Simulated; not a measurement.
Gas-phase electronic energies from the program, PBE0-D4/def2-TZVP geometries. CCSD(T)/CBS adds triple-zeta CCSD(T) − MP2 to the extrapolated MP2 energy (def2 sets, frozen cores). DFT in def2-TZVPP. B3LYP here is the variant with VWN-RPA as its local correlation; programs differ in this. One conformer a species, not always the lowest.

`CC1C=N1` + `O[Si](O)(Cl)Cl` → `CO[Si](O)(Cl)Cl` + `C1=NC1`  (substitution at a C–C bond)

`CC1C=N1`:

Z-matrix (Å, degrees):
```
C
C 1 1.499
H 1 1.093 2 110.9
H 1 1.092 2 111.0 3 120.2
H 1 1.094 2 110.9 3 -119.6
C 2 1.443 1 123.2 3 -141.1
N 2 1.527 1 118.6 3 -82.8
H 2 1.089 1 115.5 3 58.5
H 6 1.084 2 152.6 1 -76.7
```

`O[Si](O)(Cl)Cl`:

Z-matrix (Å, degrees):
```
Si
O 1 1.615
Cl 1 2.026 2 106.6
O 1 1.622 2 109.0 3 121.4
Cl 1 2.044 2 111.9 3 -117.9
H 2 0.959 1 117.8 3 -173.1
H 4 0.959 1 118.4 2 167.9
```

`CO[Si](O)(Cl)Cl`:

Cartesian coordinates in Å:
```
C 1.254 1.003 0.387
O 0.603 0.042 -0.420
Si -0.792 -0.698 -0.085
O -1.192 -1.689 -1.296
Cl -2.232 0.719 0.228
Cl -0.644 -1.836 1.587
H 1.547 0.570 1.348
H 2.149 1.329 -0.142
H 0.609 1.868 0.565
H -1.302 -1.308 -2.170
```

`C1=NC1`:

```xyz
6

C     0.389   -0.282   -0.668
N     1.024    0.560   -0.005
C    -0.366    0.155    0.480
H     0.509   -0.879   -1.563
H    -1.150    0.899    0.376
H    -0.405   -0.453    1.380
```

| level | ΔE (kJ/mol) | difference from CCSD(T)/CBS |
| --- | --- | --- |
| PBE-D4 | 63.0 | -1.8 |
| r2SCAN-D4 | 63.9 | -0.9 |
| PBE0-D4 | 64.4 | -0.4 |
| B3LYP-D4 | 56.7 | -8.1 |
| ωB97X-V | 59.3 | -5.5 |
| ωB97M-V | 61.9 | -2.9 |
| B2PLYP | 61.6 | -3.2 |
| PBE | 64.7 | -0.1 |
| r2SCAN | 64.6 | -0.2 |
| PBE0 | 66.1 | 1.3 |
| B3LYP | 59.4 | -5.4 |
| HF/def2-TZVPP | 54.8 | -10.0 |
| MP2/def2-TZVPP | 68.3 | 3.5 |
| SCS-MP2/def2-TZVPP | 62.8 | -2.0 |
| CCSD/def2-TZVPP | 61.9 | -2.9 |
| CCSD(T)/def2-TZVPP | 62.4 | -2.4 |
| HF/def2-QZVPP | 54.6 | -10.2 |
| MP2/def2-QZVPP | 69.6 | 4.8 |
| SCS-MP2/def2-QZVPP | 64.3 | -0.5 |
| HF/CBS(def2) | 54.5 | -10.3 |
| MP2/CBS(def2) | 70.8 | 6.0 |
| CCSD/CBS(def2) | 64.4 | -0.4 |
| CCSD(T)/CBS | 64.8 | 0 |

Largest T1 diagnostic among the species: 0.012.

In def2-TZVPP, CCSD(T) changes the Hartree–Fock value by +7.5 kJ/mol (the triples alone add +0.5 kJ/mol) and MP2 changes it by +13.5 kJ/mol.

CCSD(T)/CBS has its own doubt, a few kJ/mol and more with outer-core shells, so smaller differences from it don't rank the levels.

Wall times of runs on species here (6 to 10 atoms): PBE-D4/def2-TZVPP single point (4 runs), 1.1 to 2.4 s each on 2 to 4 threads, plus one NVIDIA H100 GPU for one of the runs; r2SCAN-D4/def2-TZVPP single point (4 runs), 2 to 4.6 s each on 2 to 4 threads, plus one NVIDIA H100 GPU for one of the runs; MP2/def2-QZVPP single point (4 runs), 2.8 to 19 s each on 2 to 4 threads, plus one NVIDIA H100 GPU for one of the runs; PBE0-D4/def2-TZVP vibrational analysis (3 runs), 30 to 97 s each on 2 to 4 threads. They ran on various AMD EPYC and Arm Neoverse processors. The hosts and some GPUs were shared, so the times are rough. The program was a development build.
